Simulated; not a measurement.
A nudged elastic band was laid between two geometries of C2H5OSi (9 atoms, charge 1, multiplicity 1).

All numbers below come from an electronic-structure code, RKS revPBE-D4/6-31G*.

```yaml
movable_images: 5
climbing_image: yes
spring: 5.0 eV/Å²
optimiser: quadratic models (default)
start_path: IDPP
force_threshold: 0.05 eV/Å
iteration_limit: 60
end_points: relaxed
```

Image 0:

```xyz
9
Properties=species:S:1:pos:R:3
C -0.582 1.397 0.135
O 0.326 0.271 0.482
C 0.456 -0.753 -0.282
Si 1.717 -2.174 0.050
H -1.322 1.438 0.946
H 0.053 2.293 0.136
H -1.046 1.213 -0.845
H -0.118 -0.738 -1.238
H 0.516 -2.948 0.615
```

Image 6:

```xyz
9
Properties=species:S:1:pos:R:3
C -0.644 1.365 0.168
O 0.051 0.132 0.628
C 0.157 -0.903 -0.124
Si 0.939 -2.566 0.464
H -1.395 1.579 0.941
H 0.127 2.147 0.142
H -1.097 1.190 -0.819
H -0.338 -0.849 -1.121
H 2.200 -2.093 -0.279
```

(1) Which bonds break or form, and what moves?

(2) What energy profile does the band end with?

(3) What is the geometry of the highest image?

(4) What are the harmonic wavenumbers there?

Results:

(1) No bond is made or broken. The dihedral H8–C3–Si4–H9 goes from -87 to 87°. The two ends are copies of one structure, up to a mirror image or an exchange of like atoms.

(2) It converged. The highest image is number 3 of 0 to 6, 0.48 eV above the ends, which have the same energy within 2 meV. A vibrational analysis at the climbing image gives one clearly imaginary mode, 495i cm⁻¹: a first-order saddle point.

```csv
image,path coordinate (Å),energy (eV),dihedral H8–C3–Si4–H9 (°)
0,0.00,0.00,-87
1,0.60,0.04,-77
2,1.19,0.26,-44
3,1.79,0.48,0
4,2.40,0.26,45
5,3.02,0.03,78
6,3.63,0.00,87
```

(3) 
```xyz
9
Properties=species:S:1:pos:R:3
C -0.482 1.518 0.046
O 0.356 0.357 0.466
C 0.235 -0.803 -0.043
Si 1.519 -2.260 0.707
H -0.982 1.852 0.966
H 0.236 2.273 -0.302
H -1.188 1.205 -0.736
H -0.542 -0.908 -0.833
H 0.848 -3.234 -0.271
```

(4) 495i, 159, 167, 197, 340, 614, 769, 785, 847, 1133, 1140, 1352, 1382, 1429, 1459, 1530, 2051, 2960, 3020, 3142, 3145 cm⁻¹.

Time of the run: 33 s on 1 thread of AMD EPYC 9R45 96-Core Processor (Zen 5), on a shared host, peak memory 0.15 GiB.
